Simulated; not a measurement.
Fm3+, configuration [Xe] 4f14 5d10 5f11 6p6 7s2 (not the ground configuration). Method: scalar-relativistic Kohn-Sham, PBE, spin-polarised, spherical densities, point nucleus; open shells are filled with parallel spins first (spin-orbit coupling, left out, can overturn this in heavy ions); computed with a radial shooting solver on a logarithmic mesh with Libxc functionals.

Unscreened Slater integrals over Kohn-Sham orbitals (hartree). They are taken over the spin-up orbitals.

integral      value
F0(7s,7s)   0.32803
F0(7s,5f)   0.41160
G3(7s,5f)  0.025249
F0(7s,6p)   0.39190
G1(7s,6p)  0.046157
F0(5f,5f)   0.89406
F2(5f,5f)   0.44953
F4(5f,5f)   0.29550
F6(5f,5f)   0.21771
F0(5f,6p)   0.69021
F2(5f,6p)   0.30002
G2(5f,6p)   0.18117
G4(5f,6p)   0.13718
F0(6p,6p)   0.60419
F2(6p,6p)   0.33228

Derived for the open shells (J is the average intra-shell exchange parameter used in DFT+U). 5f: F4/F2 = 0.657, F6/F2 = 0.484, J = (286 F2 + 195 F4 + 250 F6)/6435 = 0.03739 hartree.

Cost: the run behind this took 0.48 s of wall time on one thread (processor not recorded).
